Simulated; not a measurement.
All-electron atom: Am XII in [Hg] 5f2 6p2 (the NIST ground configuration). Calculated with a radial shooting solver on a logarithmic mesh with Libxc functionals: non-relativistic Kohn-Sham, PBE, spin-polarised, spherical densities, point nucleus; open shells are filled with parallel spins first (spin-orbit coupling, left out, can overturn this in heavy ions); relativity is left out, which matters for an element this heavy.

Radial electron density D(r) = 4 pi r^2 rho(r):

r (bohr)   D(r) (e/bohr)   spin D(r)
0.0007065          3.399  -0.0000117
0.000816           4.440  -0.0000150
0.0009424          5.781  -0.0000191
0.001088           7.500  -0.0000238
0.001257           9.688  -0.0000293
0.001452           12.45  -0.0000349
0.001676           15.91  -0.0000399
0.001936           20.21  -0.0000425
0.002236           25.46  -0.0000391
0.002562           31.42  -0.0000251
0.002958           38.87   0.0000110
0.003417           47.54   0.0000861
0.003946           57.37    0.000228
0.004557           68.20    0.000484
0.005263           79.67    0.000925
0.006078           91.25     0.00166
0.007019           102.2     0.00286
0.008106           111.7     0.00474
0.009362           118.8     0.00764
0.01081            122.7      0.0120
0.01249            123.4      0.0181
0.01442            121.3      0.0266
0.01665            117.7      0.0377
0.01923            115.0      0.0510
0.02221            115.8      0.0655
0.02565            122.2      0.0789
0.02963            134.6      0.0874
0.03421            151.1      0.0867
0.03951            166.9      0.0733
0.04563            176.7      0.0479
0.05228            177.1      0.0200
0.06038            168.9     0.00221
0.06973            158.0      0.0179
0.08053            152.8      0.0827
0.093              157.7       0.192
0.1074             168.7       0.317
0.124              173.9       0.420
0.1433             163.6       0.493
0.1654             140.7       0.579
0.1911             120.1       0.729
0.2207             115.8       0.909
0.2548             125.3       0.955
0.2943             130.7       0.707
0.3399             116.9       0.252
0.3925             87.12     -0.0154
0.4533             58.52       0.302
0.5236             44.09        1.17
0.6046             41.76        2.08
0.6983             40.66        2.54
0.8064             34.14        2.57
0.9314             24.12        2.64
1.067              15.82        2.94
1.232              10.20        3.22
1.423              6.759        2.98
1.644              4.111        2.15
1.898              2.020        1.15
2.192             0.7437       0.451
2.532             0.1947       0.125
2.924            0.03428      0.0232
3.377           0.003839     0.00275
3.9            0.0002585    0.000195

D(r) has 5 maxima, at r = 0.0120, 0.0490, 0.122, 0.287, 0.624 bohr, and minima at 0.0202, 0.0805, 0.212, 0.595 bohr, inside which lie 1.90, 11.39, 30.94, 63.13 electrons.

Timing: the calculation behind this took 0.26 s of wall time on one thread (processor not recorded).
